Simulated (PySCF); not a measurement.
Bonds: B1-C2 1.582 Å, B1-C6 1.582 Å, B1-B10 1.791 Å, B1-H13 1.373 Å, B1-H14 1.374 Å, B10-H13 1.300 Å, B10-H14 1.299 Å. C2 carries H3, H4, H5; C6 carries H7, H8, H9; B10 carries H11, H12.

- geometry: PBE0-D3(BJ)/def2-SVP
- GIAO KT2/pcSseg-1 shieldings
- code: PySCF 2.14.0 with density-fitted response routines
- equivalent nuclei averaged, single conformer, gas phase, relativity neglected

Chemical shifts δ = σref − σ; ¹³C and ¹H vs TMS; ¹¹B against BF3·OEt2, all at this level.

```json
{"atoms": "H11/H12", "nucleus": "¹H", "count": "2", "δ (ppm)": "3.84"}
{"atoms": "B1", "nucleus": "¹¹B", "count": "1", "δ (ppm)": "?"}
{"atoms": "H13/H14", "nucleus": "¹H", "count": "2", "δ (ppm)": "?"}
{"atoms": "C2/C6", "nucleus": "¹³C", "count": "2", "δ (ppm)": "7.8"}
{"atoms": "H3/H4/H5/H7/H8/H9", "nucleus": "¹H", "count": "6", "δ (ppm)": "0.61"}
{"atoms": "B10", "nucleus": "¹¹B", "count": "1", "δ (ppm)": "2.4"}
```

Problem. Estimate the values marked ?.

Solution. 
- H13/H14: 0.34 ppm, bridging hydrogen
- B1: 36.3 ppm, boron bonded to 2 C, B, 2 H

Hydrogens on boron are broadened and split by ¹¹B (spin 3/2, 80 %) and 10B (spin 3). A carbon bonded to boron is broadened by the quadrupolar boron nucleus and is often missing from a measured spectrum. Shifts are as computed. Against solution values, carbons near 30 ppm lie about +2 ppm off and those near 130 ppm about -5 ppm. Of 1309 compounds with measured shifts, 239 miss one by over three times the rms of a fit or turn the order of signals round; such compounds aren't used in these exercises.

Cost: the KT2/pcSseg-1 NMR shielding run behind this (14 atoms in its input) took 14 s of wall time on one thread of Intel Xeon at 2.7 GHz, with a peak memory of 0.53 GiB. The host was shared with other jobs.
